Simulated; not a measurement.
Pu4+, 90 electrons, occupied as [Hg] 5f4.25 6p5.75 (fractional occupations, a model configuration). All-electron calculation, scalar-relativistic Kohn-Sham, BLYP, spin-unpolarised, spherical densities, finite nucleus; Fermi nuclear charge, rms radius 5.8948 fm. Program: a radial shooting solver on a logarithmic mesh with Libxc functionals.

Local quantities along the radius. ELF = 1/(1 + alpha^2) is the electron localisation function; alpha = (tau - tau_W)/tau_unif compares the Pauli kinetic energy density with that of the uniform gas; 4 pi r^2 rho is in e/bohr; s = |grad rho|/(2 (3 pi^2)^(1/3) rho^(4/3)) is the reduced gradient. tau is taken from the large components.

r (bohr)    ELF    alpha  4 pi r^2 rho       s
0.001571  0.999  0.02681         42.81  0.7778
0.002146  0.999  0.03412         60.43  0.7087
0.002931  0.998  0.04653         81.87  0.6690
0.003973  0.995  0.06863         104.4  0.6567
0.005427  0.987   0.1143         124.7  0.6704
0.007414  0.955   0.2175         136.0  0.7076
0.01005   0.826   0.4582         134.0  0.7467
0.01373   0.512   0.9772         123.4  0.7123
0.01875   0.335    1.408         121.5  0.4977
0.02542   0.485    1.030         144.4  0.2977
0.03472   0.719   0.6254         178.9  0.3169
0.04744   0.690   0.6710         180.5  0.4414
0.06429   0.399    1.227         151.6  0.4336
0.08783   0.455    1.094         158.3  0.2108
0.12      0.703   0.6495         178.9  0.3012
0.1626    0.465    1.072         133.3  0.4564
0.2222    0.394    1.240         114.6  0.1750
0.3035    0.714   0.6324         128.0  0.2857
0.4113    0.486    1.028         75.51  0.5423
0.562     0.385    1.264         43.95  0.3268
0.7677    0.636   0.7566         35.90  0.4163
1.04      0.408    1.205         20.06  0.5536
1.421     0.507   0.9868         11.56  0.5561
1.942     0.578   0.8550         5.137   1.000
2.632     0.223    1.869         1.071   2.312
3.595     0.009    10.59       0.07515   7.288
4.912     0.000    182.6      0.001307   35.44

On this mesh the ELF has minima near r = 0.019, 0.075, 0.19, 0.48, 1.2 bohr, which separate the shells, and maxima near 0.040 (0.74), 0.12 (0.70), 0.30 (0.71), 0.77 (0.64), 1.7 (0.59).

Self-consistent cycle (total energy in hartree, residual of the potential): 1: -29513.02470, 3e+01; 2: -29541.52811, 1e+01; 3: -29547.86233, 1e+00; 4: -29547.38346, 1e+00; 5: -29547.49991, 2e-01; 6: -29547.51744, 6e-02; 7: -29547.51853, 2e-03; 8: -29547.51853, 2e-03; 9: -29547.51855, 9e-05; 10: -29547.51855, 5e-05; 11: -29547.51855, 2e-06; 12: -29547.51855, 2e-07; 13: -29547.51855, 5e-08; 14: -29547.51855, 2e-08.

The run behind this took 0.16 s (wall time) on one thread (processor not recorded).
